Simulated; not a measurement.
C7H9N can be A, `Cc1cccc(C)n1`, or B, `CNc1ccccc1`.

Gas-phase electronic energies from the program, PBE0-D4/def2-TZVP geometries. CCSD(T)/CBS is the MP2 limit (def2-TZVPP, def2-QZVPP) plus CCSD(T) − MP2 in def2-TZVPP, frozen cores. DFT in def2-TZVPP. B3LYP here is the variant with VWN-RPA as its local correlation; programs differ in this. One conformer a species, not always the lowest.

A:

Z-matrix (Å, degrees):
```
C
C 1 1.497
H 1 1.089 2 109.7
H 1 1.093 2 111.1 3 120.5
H 1 1.093 2 111.0 3 -120.3
N 2 1.332 1 117.0 3 1.2
C 2 1.392 1 121.0 3 -178.9
C 6 1.332 2 119.3 1 179.9
C 7 1.383 2 118.8 1 -179.9
H 7 1.084 2 120.2 1 0.1
C 8 1.497 6 117.0 2 179.9
C 8 1.391 6 122.0 2 0.0
H 9 1.085 7 120.5 2 180.0
H 11 1.089 8 109.7 6 0.7
H 11 1.093 8 111.0 6 -119.7
H 11 1.093 8 111.1 6 121.1
H 12 1.084 8 120.2 6 180.0
```

B:

Z-matrix (Å, degrees):
```
C
N 1 1.436
H 1 1.090 2 108.9
H 1 1.094 2 110.8 3 -117.9
H 1 1.099 2 113.2 3 120.7
C 2 1.378 1 121.5 3 -175.4
H 2 1.005 1 115.5 3 -29.2
C 6 1.401 2 119.7 1 167.3
C 6 1.397 2 122.0 1 -14.2
C 8 1.380 6 120.8 2 178.2
H 8 1.086 6 119.2 2 -1.4
C 9 1.387 6 120.3 2 -177.9
H 9 1.082 6 120.2 2 2.0
C 10 1.390 8 120.8 6 -0.1
H 10 1.084 8 119.2 6 179.9
H 12 1.085 9 118.9 6 179.9
H 14 1.083 10 120.6 8 -179.9
```

Question: Which isomer does CCSD(T)/CBS put lower? Give the gap. (Best estimate.)

Answer: the program gave: A, by 6.8 kcal/mol.

Question: Give E(B) − E(A) in kcal/mol with ωB97M-V, CCSD(T)/def2-TZVPP, LDA (SPW92), CCSD/def2-TZVPP, B2PLYP, HF/def2-TZVPP, B3LYP-D4. (An estimate is asked.)

Answer: the program gave: ωB97M-V 6.8, CCSD(T)/def2-TZVPP 7.8, LDA (SPW92) 3.0, CCSD/def2-TZVPP 7.5, B2PLYP 6.8, HF/def2-TZVPP 8.2, B3LYP-D4 5.9. None reverses the order clearly.

Largest T1 diagnostic: 0.012.

Leaving LDA and LC-ωPBE aside and taking each functional with its dispersion term where it has one, the values, not all of them listed here, spread over 1.8 kcal/mol, from PBE-D4 to ωB97X-V. LDA lies −2.8 kcal/mol from PBE without D4. At CCSD(T), def2-SVP lies +2.5 kcal/mol from the extrapolated value and def2-TZVPP +1.0 kcal/mol.

Wall-clock times of runs on species here (17 atoms): PBE0-D4/def2-TZVPP single point (2 runs), 4.2 to 6 s each; CCSD(T)/def2-SVP single point (2 runs), 4.7 to 6.5 s each; PBE-D4/def2-TZVPP single point (2 runs), 6 s each; wB97X-V/def2-TZVPP single point (2 runs), 7.5 to 13 s each; wB97M-V/def2-TZVPP single point (2 runs), 9.5 to 12 s each; CCSD(T)/def2-TZVPP single point (2 runs), 23 to 24 s each. They ran on one NVIDIA H100 GPU, with 2 threads of AMD EPYC 7R13. The hosts and some GPUs were shared, and the program was a development build.
